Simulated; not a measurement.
A set of 12 reactions (redistribution), with CCSD(T)/CBS values in kJ/mol:

```csv
reaction,ΔE
`O[SiH](F)S[SiH2]Cl` + `B[CH2][GeH3]` → `O[SiH2]S[SiH2]Cl` + `FB[CH2][GeH3]`,6.1
`B[SiH](F)S` + `[OH][Al]1[CH2][NH]1` → `O[SiH](F)S` + `[BH2][Al]1[CH2][NH]1`,11.4
`BC[SiH](C)Cl` + `BBr` → `B[SiH](C)Cl` + `BCBr`,178.4
`[F][SnH]([Cl])[O]C(F)(F)F` + `CNBF` → `C[NH][SnH]([F])[Cl]` + `FBOC(F)(F)F`,33.6
`COB(N)O` + `CB([SiH3])S` → `COB(N)S` + `CB(O)[SiH3]`,21.6
`N#C[SiH2]CF` + `C[SiH](C)O[SiH3]` → `FC[SiH2]O[SiH3]` + `C[SiH](C)C#N`,-6.0
`[SiH3][N]([SiH3])[Mg][N]([SiH3])[SiH3]` + `BC` → `[MgH][N]([SiH3])[SiH3]` + `CBN([SiH3])[SiH3]`,-15.6
`C[S][Hf]([OH])([F])[Cl]` + `[CH3][GeH2][SeH]` → `[OH][Hf]([F])([Cl])[SeH]` + `C[S][GeH2][CH3]`,-6.1
`O[SiH2]CS` + `C[NH][GeH2][SiH3]` → `CN[SiH2]O` + `[SiH3][GeH2][CH2]S`,-53.5
`[SiH3]C[AsH2]` + `OC[SeH]` → `[SiH3]C[SeH]` + `OC[AsH2]`,21.2
`[SiH3][CH]1[AlH][GeH2]1` + `CN(C)[SiH3]` → `CN([SiH3])[SiH3]` + `C[CH]1[AlH][GeH2]1`,-20.8
`[OH][GeH3]` + `NCC[SiH2]N` → `N[CH2][GeH2][OH]` + `C[SiH2]N`,-30.0
```

Gas-phase electronic energies from the program, PBE0-D4/def2-TZVP geometries. CCSD(T)/CBS is the MP2 limit (def2-TZVPP, def2-QZVPP) plus CCSD(T) − MP2 in def2-TZVPP, frozen cores. This one scheme is used for every species. DFT in def2-TZVPP. B3LYP here is the variant with VWN-RPA as its local correlation; programs differ in this. def2 core potentials past Kr. For As, Br, Ge, Hf, Mg, Se, Sn outer-core shells are correlated without core-valence functions, which leaves a few kJ/mol of doubt a bond. Scalar relativity is left out up to krypton. Each species was taken in one conformer, which may not be the lowest. Close contacts that the SMILES don't draw, and that count in the energies: S···B 2.08 Å in `B[SiH](F)S`; Br···B 2.32 Å in `BCBr`; H···Al 1.92 Å in `[SiH3][CH]1[AlH][GeH2]1`.

Question: Give the mean, mean absolute and largest difference (level minus CCSD(T)/CBS, kJ/mol) for: PBE-D4, B3LYP-D4, ωB97M-V, B2PLYP, PBE, HF/def2-TZVPP, MP2/def2-TZVPP, SCS-MP2/def2-TZVPP, CCSD/def2-TZVPP, CCSD(T)/def2-TZVPP, SCS-MP2/def2-QZVPP, HF/CBS(def2), MP2/CBS(def2), CCSD/CBS(def2). (Estimate.)

Answer: Computed: 
```csv
level,mean,mean absolute,largest
PBE-D4,0.3,9.1,23.3
B3LYP-D4,-2.1,4.3,-20.0
ωB97M-V,-0.6,4.0,-20.6
B2PLYP,-1.7,2.8,-13.7
PBE,-0.2,8.9,21.6
HF/def2-TZVPP,-6.6,9.9,-57.7
MP2/def2-TZVPP,0.3,3.2,11.2
SCS-MP2/def2-TZVPP,-1.3,2.0,-7.7
CCSD/def2-TZVPP,-2.3,2.8,-12.2
CCSD(T)/def2-TZVPP,-1.4,2.1,-13.3
SCS-MP2/def2-QZVPP,-0.4,1.5,-5.9
HF/CBS(def2),-6.2,9.8,-59.2
MP2/CBS(def2),1.8,3.2,11.3
CCSD/CBS(def2),-0.8,1.6,-8.5
```

The largest T1 diagnostic in the set is 0.016, for `[BH2][Al]1[CH2][NH]1` (customary mark 0.02).

CCSD(T)/CBS is a level of theory with its own doubt, and the functionals carry their triple-zeta basis error, so these figures describe this set and don't rank the functionals.

Wall times of runs on species here (4 to 19 atoms): PBE-D4/def2-TZVPP single point (48 runs), 0.4 to 10 s each on 2 to 4 threads, plus one NVIDIA H100 GPU for 6 of the runs; B97M-V/def2-TZVPP single point (36 runs), 1.1 to 16 s each on 2 to 4 threads, plus one NVIDIA H100 GPU for 2 of the runs; MP2/def2-QZVPP single point (44 runs), 3.3 to 45 s each on 2 to 4 threads, plus one NVIDIA H100 GPU for 8 of the runs; PBE0-D4/def2-TZVP vibrational analysis (35 runs), 11 s to 4.1 min each on 2 to 4 threads, plus one NVIDIA H100 GPU for one of the runs. They ran on various AMD EPYC, Arm Neoverse and Intel Xeon processors (where recorded). Some hosts and some GPUs were shared, so the times are rough. The program was a development build.
